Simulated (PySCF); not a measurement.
Heavy-atom effects in [Pd(CN)(CO)3]- (N#[C][Pd-](<-[C-]#[O+])(<-[C-]#[O+])<-[C-]#[O+], [C4NO3Pd]-)

Cartesian coordinates in Å; atom numbers follow the order of the lines, from 1:
```xyz
9

Pd    0.022   -0.007   -0.246
C     0.065    0.017    1.868
N     0.082    0.031    3.036
C     1.917   -0.037   -0.731
O     3.048   -0.061   -0.926
C    -0.942    1.635   -0.685
O    -1.533    2.604   -0.859
C    -0.965   -1.641   -0.659
O    -1.560   -2.609   -0.823
```

Total charge -1.

Method: GIAO shieldings at PBE0/pcSseg-1 (x2c-TZVPall-2c with s functions decontracted on Pd), no solvent, finite nuclei, PBE0-D3(BJ)/def2-SVP geometry; PySCF integrals, density fitting.

Equivalent atoms are averaged.

Isotropic shieldings, SFX2C-1e:
```tsv
atoms	σ (ppm)
Pd1	395
O5/O7/O9	-83.1
N3	-94.1
C2	44.3
C4/C6/C8	-31.3
```

**Question.** Give the shieldings of the two-component calculation and the changes.

**Answer.** 
```tsv
atoms	place against the nearest atom past Zn	spin change	σ, full (ppm)
Pd1	itself	+695	1089
O5/O7/O9	2 bonds away	+1.6	-81.5
N3	2 bonds away	+0.2	-93.9
C2	bonded	+8.5	52.8
C4/C6/C8	bonded	+5.8	-25.6
```

Spin change: spin–orbit X2C less spin-free X2C; at a heavy nucleus it also holds the spin-dependent field terms, which shield all compounds of the element alike (a few ppm at F already). Among H and C the largest spin change is at C2 (bonded): shielded by 8.5 ppm, so its chemical shift falls against a spin-free estimate.

**Question.** How much does spin–orbit coupling lower the total energy, and what happens to the HOMO–LUMO gap?

**Answer.** With screened-nuclear spin–orbit coupling the energy falls by 13.0 eV, nearly all of it in the cores of the heavy atoms; the gap goes from 5.57 to 5.56 eV.

Of two timed runs behind this (inputs of 9 atoms), the shorter took 67 s of wall time and the longer 4.2 min, on one thread of Intel Xeon Platinum 8488C. The hosts were shared with other jobs, which can slow a run.
